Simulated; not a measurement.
The structure below was handed to an optimiser as a first guess. S4Si2, start arrangement: planar triangle, atoms in the order S-S-Si-Si-S-S.

```xyz
6

S     -2.1998    -1.2722     0.0000
S      0.0000    -1.2722     0.0000
Si     2.1998    -1.2722     0.0000
Si     1.0999     0.6416     0.0000
S      0.0000     2.5334     0.0000
S     -1.0999     0.6416     0.0000
```
Charge 0, spin multiplicity 1.

The numbers are results of PBE0-D3(BJ)/def2-TZVP, restricted as run, not measurements.

After 23 energy evaluations the energy has fallen by 700.0 kJ/mol and the atoms rearrange to a network that is planar, 6 bonds (1 S with 1 neighbour, 3 S with 2 neighbours, 1 Si with 2 neighbours, 1 Si with 3 neighbours). Against the start: No longer counted as bonds: S2–Si4 (2.21 → 3.28 Å), S2–S6 (2.21 → 3.32 Å), S5–S6 (2.19 → 3.53 Å). The end point (Cs): minimum.

Final geometry:
Distances (Å): S1–S2 2.089, S1–S6 2.029, S2–Si3 2.067, Si3–Si4 2.374, Si4–S5 1.948, Si4–S6 2.139; angles (°): S2–S1–S6 107.5, S1–S2–Si3 119.6, S2–Si3–Si4 95.0, Si3–Si4–S5 129.8, Si3–Si4–S6 111.0, S5–Si4–S6 119.2, S1–S6–Si4 106.9.

Another start of this set ends 141.4 kJ/mol lower at this level (S=[Si]1S[Si]2=[S][S]12; C1). The multiplicity was held at 1; other spin states were not compared, and one may lie lower. Bonds are judged by distance (1.2 times the sum of covalent radii, 1.32 for bridging hydrogen, 1.5 where pieces are held stiffly; atoms across a flat four-ring of two O, N, S or halogen bridges, and doubly bridged s-block atoms, are not joined).
